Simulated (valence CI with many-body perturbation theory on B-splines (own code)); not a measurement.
Results of a calculation; reference values are marked as such.
Ladder of approximations for Rg⁷⁷⁺

Method: valence CI with perturbative core correlation (CI+MBPT): six valence electrons over a frozen Dirac-Fock core [Ar] 3d10, radial functions for each j: 9 s, 9 p, 8 d, 6 f, 3 g, 1 h, with the one-electron correlation potential Σ1, the two-electron term Σ2, the three-electron term Σ3, Breit, model QED; selected CI, second order for the rest, scaled by the run's own slope (own B-spline code, finite nucleus).

The last digits are not significant, and no measured levels were compared; by estimate large intervals hold to a few tenths of a per cent, small ones and those within an open d or f shell to about a per cent. Among the levels kept, up to 740 cm⁻¹ of a level comes from second order outside the variational space, and about a tenth of that is noise between levels of different J, which matters for small intervals. The start configuration was taken from a lighter ion of the sequence.

Each rung adds one term. CI alone is the Dirac-Coulomb CI over the frozen core; QED comes last and gives the full result, which names the levels. Energies are above (4s^2 4p1/2^2 4p3/2^2) J=2 on the same rung, in eV.

Levels are named by their leading jj configuration (3d3/2^4 stands for four electrons in 3d with j = 3/2), which in mixed levels can hold well under half, so a name can repeat and another be missing.

```
                         Level  CI alone    + Σ1    + Σ2    + Σ3  + Breit    Full
    (4s^2 4p1/2^2 4p3/2^2) J=0      15.7    15.7    15.6    15.5     15.8    15.8
(4s^2 4p1/2^2 4p3/2 4d3/2) J=2     297.6   297.1   296.7   296.7    296.6   294.7
(4s^2 4p1/2^2 4p3/2 4d3/2) J=0     302.8   302.3   301.9   301.9    302.1   300.2
(4s^2 4p1/2^2 4p3/2 4d3/2) J=1     305.0   304.5   303.9   304.0    303.9   302.0
(4s^2 4p1/2^2 4p3/2 4d3/2) J=3     305.4   304.9   304.5   304.5    304.1   302.2
(4s^2 4p1/2^2 4p3/2 4d5/2) J=4     463.1   462.9   462.5   462.5    459.7   458.2
(4s^2 4p1/2^2 4p3/2 4d5/2) J=2     472.4   472.2   471.4   471.4    468.8   467.2
(4s^2 4p1/2^2 4p3/2 4d5/2) J=3     490.3   490.1   488.7   488.6    485.9   484.4
(4s^2 4p1/2^2 4p3/2 4d5/2) J=1     497.0   496.8   495.6   495.6    493.2   491.6
    (4s^2 4p1/2^2 4d3/2^2) J=2     601.1   600.2   599.4   599.4    599.1   595.3
    (4s^2 4p1/2^2 4d3/2^2) J=0     618.0   617.1   616.1   616.1    616.2   612.4
(4s^2 4p1/2^2 4d3/2 4d5/2) J=3     772.3   771.7   770.5   770.6    767.6   764.3
(4s^2 4p1/2^2 4d3/2 4d5/2) J=4     774.9   774.3   773.4   773.4    770.2   767.0
(4s^2 4p1/2^2 4d3/2 4d5/2) J=2     780.0   779.4   778.1   778.1    775.3   771.9
(4s^2 4p1/2^2 4d3/2 4d5/2) J=1     785.4   784.8   783.3   783.3    780.9   777.4
(4s^2 4p1/2^2 4p3/2 4f5/2) J=3     799.4   799.1   797.8   797.4    793.8   791.7
(4s^2 4p1/2^2 4p3/2 4f5/2) J=2     804.2   803.9   802.7   802.3    798.7   796.6
(4s^2 4p1/2^2 4p3/2 4f5/2) J=1     807.1   806.8   805.7   805.2    801.8   799.8
(4s^2 4p1/2^2 4p3/2 4f5/2) J=4     816.8   816.4   814.8   814.3    810.4   808.0
(4s^2 4p1/2^2 4p3/2 4f7/2) J=5     856.5   856.4   855.5   855.0    849.4   847.6
(4s^2 4p1/2^2 4p3/2 4f7/2) J=3     856.7   856.6   855.7   855.2    849.9   848.1
(4s^2 4p1/2^2 4p3/2 4f7/2) J=4     858.7   858.6   857.7   857.2    851.9   850.0
(4s^2 4p1/2^2 4p3/2 4f7/2) J=2     870.5   870.4   869.3   868.8    863.8   861.9
      (4s^2 4p1/2 4p3/2^3) J=1     897.3   898.2   899.1   899.1    889.7   889.7
      (4s^2 4p1/2 4p3/2^3) J=2     905.0   905.9   906.7   906.7    897.1   897.1
    (4s^2 4p1/2^2 4d5/2^2) J=4     958.9   958.5   956.4   956.3    950.9   947.7
    (4s^2 4p1/2^2 4d5/2^2) J=2     962.8   962.5   960.4   960.4    955.3   952.1
    (4s^2 4p1/2^2 4d5/2^2) J=0     977.7   977.3   975.2   975.1    970.5   967.3
(4s^2 4p1/2^2 4d3/2 4f5/2) J=4    1089.2  1088.5  1087.5  1087.2   1083.1  1079.1
(4s^2 4p1/2^2 4d3/2 4f5/2) J=2    1095.7  1094.9  1093.6  1093.3   1089.5  1085.6
(4s^2 4p1/2^2 4d3/2 4f5/2) J=3    1109.2  1108.4  1106.7  1106.2   1102.3  1098.4
```

(1) How does the ionisation energy move along the ladder, and which term matters most?

Answers

(1) CI alone 6348.7, + Σ1 6350.5, + Σ2 6351.5, + Σ3 6350.7, + Breit 6344.2, + QED 6342.6 eV. The largest step is Breit, -6.6 eV.

Timing: the run behind this took 12 min on one thread of Intel Xeon at 2.3 GHz. The host was shared with other jobs.
